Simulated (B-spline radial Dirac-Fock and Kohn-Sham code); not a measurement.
Calculated with a radial atomic solver, using Dirac-Fock energy differences between relaxed states, corrected for Breit and QED terms. Correlation and solid-state effects are left out.

Question: Identify the element and charge state from the binding energies below (tabulated ground configuration; the least bound level is included).

```
level  binding energy (eV)
   L2              28833.5
   L3              23055.8
   M1               9359.6
   M3               7547.5
   M4               6901.7
   N2               3728.2
 N6,7               2547.0
```

Answer: Fm⁴⁸⁺: Z = 100 with 52 electrons, [Kr] 4d10 4f6.

Question: An atom or ion in its tabulated ground configuration has these computed binding energies (the last is its least bound level). Which is it?

```
level  binding energy (eV)
   2s               9366.8
2p3/2               8288.6
3p1/2               2853.7
3p3/2               2715.0
3d3/2               2405.7
3d5/2               2375.9
   4s               1405.7
```

Answer: Eu³³⁺: Z = 63 with 30 electrons, [Ar] 3d10 4s2.

Question: An atom or ion in its tabulated ground configuration has these computed binding energies (the last is its least bound level). Which is it?

| level | binding energy (eV) |
| --- | --- |
| L2 | 23369.5 |
| M2 | 7110.4 |
| M3 | 6168.9 |
| N1 | 3089.9 |
| N2 | 2920.0 |
| N3 | 2641.4 |
| N6,7 | 1991.2 |

Answer: Np⁴²⁺: Z = 93 with 51 electrons, [Kr] 4d10 4f5.

Question: Identify the element and charge state from the binding energies below (tabulated ground configuration; the least bound level is included).

```csv
level,binding energy (eV)
1s,145432.3
2s,33613.0
2p1/2,32747.5
2p3/2,27187.5
3p1/2,12674.6
3p3/2,11206.8
3d,10630.2
```

Answer: Es⁷⁹⁺: Z = 99 with 20 electrons, [Ar] 3d2. The hydrogen-like estimate √(E/Ry) = 103.4 for the K level lies 4.4 above Z (screening lowers it, relativity raises it); the outermost level, at 10630.2 eV, points to the charge.
